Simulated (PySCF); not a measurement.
The vertical singlet excitations below were computed for one of the candidates. Theory: PySCF, TDDFT CAM-B3LYP/def2-SVPD, vertical, gas phase, core orbitals frozen in the response. Geometries: GFN2-xTB, one conformer each.

```csv
state,λ (nm),f
S1,224.7,0.045
S2,219.7,0.173
S3,207.3,0.0084
S4,202.0,0.0013
S5,190.2,0.127
S6,188.2,0.0052
S7,181.8,0.011
S8,177.8,0.018
```

Orbital energies (eV): HOMO-3 -10.90, HOMO-2 -10.83, HOMO-1 -9.89, HOMO -8.85, LUMO -0.44, LUMO+1 0.14, LUMO+2 0.77.

Task: Which candidate is it?
A. `C[Si@H](F)N[SiH2]CF`
B. `C#C[Si@H]1[C@H](C#N)[C@@H]1F`
C. `C#C[Si@H]1C/C(=C/F)C1=C`
D. `C(F)O[C@@H]1[SiH2]C[C@H]1F`
E. `C[C@@H](F)[Si@@H](C=O)CF`

Result: B. Its S1 lies at 5.52 eV; the nearest of the others has S1 at 5.08 eV. S1 is HOMO→LUMO+1 (57%), HOMO→LUMO (20%), HOMO-3→LUMO+1 (11%). Löwdin shares by element: HOMO carbon 33% or more, silicon 19%, nitrogen 11% (atoms not listed hold the other 36%); LUMO carbon 46% or more, silicon 28% (atoms not listed hold the other 26%). At the same level the other candidates give, for their lowest levels:
- `C#C[Si@H]1C/C(=C/F)C1=C`: 244 nm (f 0.211); 223 nm (f 0.003); 216 nm (f 0.002); 209 nm (f 0.001); 201 nm (f 0.020); T1 2.86 eV; HOMO -7.94, LUMO -0.32 eV
- `C[C@@H](F)[Si@@H](C=O)CF`: 389 nm (f 0.001); 197 nm (f 0.034); 187 nm (f 0.008); 182 nm (f 0.049); 176 nm (f 0.031); T1 2.50 eV; HOMO -8.72, LUMO -0.73 eV
- `C[Si@H](F)N[SiH2]CF`: 187 nm (f 0.009); 172 nm (f 0.005); 165 nm (f 0.022); 163 nm (f 0.020); 158 nm (f 0.029); T1 6.29 eV; HOMO -9.14, LUMO 0.82 eV
- `FCO[C@@H]1[SiH2]C[C@H]1F`: 172 nm (f 0.027); 169 nm (f 0.051); 161 nm (f 0.006); 159 nm (f 0.039); 157 nm (f 0.017); T1 6.49 eV; HOMO -9.68, LUMO 0.74 eV
Triplets come from the Tamm–Dancoff approximation.

Without π bonds the low states are Rydberg-like; a valence basis with one diffuse set may place them up to an eV too high.

Time and hardware: 5 timed runs behind this (TDDFT CAM-B3LYP/def2-SVPD; inputs of 12 to 16 atoms) took 71 s to 2.2 min of wall time each (median 1.9 min), on one thread of Arm Neoverse N1. The hosts were shared with other jobs.
